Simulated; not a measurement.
Harmonic frequencies (cm⁻¹) at PBE0-D4/def2-TZVP from the program: 98, 125, 158, 183, 229, 262, 538, 548, 641, 651, 861, 870, 2010, 3882, 3885.

Each molecule was computed in one conformer, which needn't be the lowest.

Problem. Which molecule is it?
A. `[OH][SnH]([OH])[Br]`
B. `N#[C][Sn]([Cl])([Cl])[Cl]`
C. `[F][Sn]([F])([SH])[SH]`
D. `F[C](F)(F)[Sn]([Cl])([Cl])[Cl]`

Solution. A.

Wall-clock times of runs on species here: PBE0-D4/def2-TZVP vibrational analysis (4 runs), 75 s to 2.7 min each. They ran on 2 to 4 threads of AMD EPYC 7R13 or Arm Neoverse V1 (where recorded), plus one NVIDIA H100 GPU for 2 of the runs. Some shared hosts and GPUs; development build.
